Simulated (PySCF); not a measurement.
Isomers of C6H6F3OP.

All values: PBE0/pcSseg-1 (PySCF) at GFN2-xTB geometries, gas phase, one conformer each.

(1) Rank by the highest IAO charge on any atom, lowest value first.
A. `[O:1]=[P@H:2]1[CH:3]=[CH:4][C@H:5]([C:6]([F:7])([F:8])[F:9])[CH:10]=[CH:11]1` with O1–P2–C3–C4 142°, C3–C4–C5–C6 87°, C4–C5–C10–C11 34°, O1–P2–C11–C10 -142°
B. `[CH3:1][C:2]#[C:3][P@:4]([CH3:5])(=[O:6])[C:7]([F:8])=[C:9]([F:10])[F:11]` with C3–P4–C7–F8 -123°
C. `[O:1]=[P@:2]1([C:3]([F:4])=[C:5]([F:6])[F:7])[CH:8]=[CH:9][CH2:10][CH2:11]1` with O1–P2–C3–F4 111°, O1–P2–C8–C9 -140°, C8–C9–C10–C11 17°, C9–C10–C11–P2 -23°, O1–P2–C11–C10 149°
D. `[CH3:1][P:2]([c:3]1[cH:4][cH:5][cH:6][o:7]1)[C:8]([F:9])([F:10])[F:11]` with C1–P2–C3–C4 164°

(2) Rank by LUMO energy, lowest first.
A. `[CH3:1][P:2]([c:3]1[cH:4][cH:5][cH:6][o:7]1)[C:8]([F:9])([F:10])[F:11]` with C1–P2–C3–C4 164°
B. `[CH3:1][C:2]#[C:3][P@:4]([CH3:5])(=[O:6])[C:7]([F:8])=[C:9]([F:10])[F:11]` with C3–P4–C7–F8 -123°
C. `[O:1]=[P@H:2]1[CH:3]=[CH:4][C@H:5]([C:6]([F:7])([F:8])[F:9])[CH:10]=[CH:11]1` with O1–P2–C3–C4 142°, C3–C4–C5–C6 87°, C4–C5–C10–C11 34°, O1–P2–C11–C10 -142°
D. `[O:1]=[P@:2]1([C:3]([F:4])=[C:5]([F:6])[F:7])[CH:8]=[CH:9][CH2:10][CH2:11]1` with O1–P2–C3–F4 111°, O1–P2–C8–C9 -140°, C8–C9–C10–C11 17°, C9–C10–C11–P2 -23°, O1–P2–C11–C10 149°

(3) Rank by the lowest IAO charge on any atom, lowest value first.
A. `[O:1]=[P@H:2]1[CH:3]=[CH:4][C@H:5]([C:6]([F:7])([F:8])[F:9])[CH:10]=[CH:11]1` with O1–P2–C3–C4 142°, C3–C4–C5–C6 87°, C4–C5–C10–C11 34°, O1–P2–C11–C10 -142°
B. `[CH3:1][C:2]#[C:3][P@:4]([CH3:5])(=[O:6])[C:7]([F:8])=[C:9]([F:10])[F:11]` with C3–P4–C7–F8 -123°
C. `[CH3:1][P:2]([c:3]1[cH:4][cH:5][cH:6][o:7]1)[C:8]([F:9])([F:10])[F:11]` with C1–P2–C3–C4 164°

Results:

(1) D (+0.627 e), A (+1.428 e), C (+1.511 e), B (+1.562 e).

(2) C (-1.47 eV), D (-1.05 eV), B (-0.74 eV), A (-0.45 eV).

(3) A (-0.919 e), B (-0.892 e), C (-0.613 e).

All values together:

```csv
SMILES,μ (D),HOMO (eV),LUMO (eV),lowest IAO charge (e),highest IAO charge (e),lowest Hirshfeld charge (e),highest Hirshfeld charge (e)
O=[P@]1(C(F)=C(F)F)C=CCC1,4.67,-7.57,-1.05,-0.889 (O),+1.511 (P),-0.396 (O),+0.406 (P)
O=[P@H]1C=C[C@H](C(F)(F)F)C=C1,3.74,-7.96,-1.47,-0.919 (O),+1.428 (P),-0.407 (O),+0.397 (P)
CP(c1ccco1)C(F)(F)F,2.27,-6.62,-0.45,-0.613 (C),+0.627 (C),-0.168 (C),+0.207 (C)
CC#C[P@](C)(=O)C(F)=C(F)F,4.88,-7.55,-0.74,-0.892 (O),+1.562 (P),-0.392 (O),+0.423 (P)
```

Conformers: `[O:1]=[P@:2]1([C:3]([F:4])=[C:5]([F:6])[F:7])[CH:8]=[CH:9][CH2:10][CH2:11]1` with O1–P2–C3–F4 111°, O1–P2–C8–C9 -140°, C8–C9–C10–C11 17°, C9–C10–C11–P2 -23°, O1–P2–C11–C10 149°; `[O:1]=[P@H:2]1[CH:3]=[CH:4][C@H:5]([C:6]([F:7])([F:8])[F:9])[CH:10]=[CH:11]1` with O1–P2–C3–C4 142°, C3–C4–C5–C6 87°, C4–C5–C10–C11 34°, O1–P2–C11–C10 -142°; `[CH3:1][P:2]([c:3]1[cH:4][cH:5][cH:6][o:7]1)[C:8]([F:9])([F:10])[F:11]` with C1–P2–C3–C4 164°; `[CH3:1][C:2]#[C:3][P@:4]([CH3:5])(=[O:6])[C:7]([F:8])=[C:9]([F:10])[F:11]` with C3–P4–C7–F8 -123°.

Run times: 4 timed runs behind this (PBE0/pcSseg-1 NMR shielding; inputs of 17 atoms) took 35 s to 2.2 min of wall time each, on one thread of AMD EPYC 9R45 (where recorded). Some hosts were shared, so the times are rough.
